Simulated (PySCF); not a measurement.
## Removal energies of At⁵⁺ from EOM-IP-GCCSD

Reference: closed-shell At⁵⁺, [Xe] 4f14 5d10 6s2; one electron is removed. Calculated with PySCF 2.14, two-component X2C-1e with screened spin-orbit coupling, x2c-TZVPPall-2c with one added diffuse shell each of s, p, d, f type (12s12p10d4f, 126 functions); frozen [Kr] 4d10 4f14; the 24 highest virtual spinors dropped; of the others 106 kept and the rest restored at second order. No Breit or QED terms. Binding energies in eV.

```
level  Koopmans  second order  EOM-CCSD
5d3/2    106.34        104.94    105.35
5d5/2    102.01        100.71    101.10
6s1/2    72.256        73.934    73.865
```

For comparison, the ionisation energy of At⁵⁺ is 72 ± 2 eV (theoretical estimate listed by NIST; NIST Atomic Spectra Database, ionization energies).

Only part of the computed levels is shown.

The PySCF run behind this lasted 18 s of wall time on 4 threads of Arm Neoverse V2. The host was shared, so the time is rough. Work shared with other runs, such as the integrals, isn't counted.
